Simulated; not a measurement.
Isolated molecules relaxed with PBE0-D4/def2-TZVP; ΔE leaves out vibrations. CCSD(T)/CBS is the MP2 limit (def2-TZVPP, def2-QZVPP) plus CCSD(T) − MP2 in def2-TZVPP, frozen cores. This one scheme is used for every species. Each species was taken in one conformer, which may not be the lowest.

Reaction (silylene loss): `C=N[SiH](C)[SiH3]` → `C=N[SiH2]C` + `[SiH2]`

```csv
species,CCSD(T)/CBS(def2) energy (Eh)
`C=N[SiH](C)[SiH3]`,-714.37309
`C=N[SiH2]C`,-424.09492
`[SiH2]`,-290.19011
```

Problem. Work out ΔE.

Solution. ΔE = (-424.09492) + (-290.19011) − (-714.37309) = 0.08806 Eh = +55.3 kcal/mol.

Largest T1 diagnostic among the species: 0.014.

From PBE to PBE0 (25 % exact exchange), in def2-TZVPP and without D4, ΔE moves by +1.2 kcal/mol. In def2-TZVPP, CCSD(T) changes the Hartree–Fock value by +5.9 kcal/mol (the triples alone add +1.5 kcal/mol) and MP2 changes it by +9.4 kcal/mol.

Wall times of runs on species here (3 to 14 atoms): CCSD(T)/def2-QZVPP single point, 2.1 s on 2 threads; CCSD(T)/def2-TZVPP single point (3 runs), 0.35 s to 22 min each on 2 to 4 threads. The processor was Arm Neoverse N1 (where recorded). Some hosts were shared, and the program was a development build.
